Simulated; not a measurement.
Values are calculated unless marked as measured or tabulated.
Correlation energies from several functionals, in hartree. Species: Fm90+ [Ne]; Tb4+ [Xe] 4f7; Eu2+ [Xe] 4f7. Code: a radial shooting solver on a logarithmic mesh with Libxc functionals. Model: non-relativistic Kohn-Sham, LDA (Slater exchange, Perdew-Wang correlation), spin-polarised, spherical densities, point nucleus. Every spin shell is full or empty, so the densities are truly spherical. Functionals are evaluated on that one density, not self-consistently.

| functional | Fm90+ | Tb4+ | Eu2+ |
|---|---|---|---|
| PW92 | -1.5205 | -6.2279 | -6.1121 |
| VWN5 | -1.5236 | -6.2545 | -6.1384 |
| PZ | -1.5288 | -6.2207 | -6.1050 |
| Wigner | -0.56100 | -3.2334 | -3.2203 |
| LYP | -0.50423 | -3.2442 | -3.2040 |
| P86 | -1.0861 | -4.0018 | -3.9375 |
| PW91 | -0.59099 | -3.8248 | -3.7609 |
| AM05 | -1.3789 | -5.8393 | -5.7266 |
| OP (B88) | -0.52685 | -3.1740 | -3.1283 |
| Tao-Mo | -0.41768 | -3.4506 | -3.3944 |

Time and hardware: 3 timed runs behind this took 0.09 to 0.28 s of wall time each, on one thread (processor not recorded).
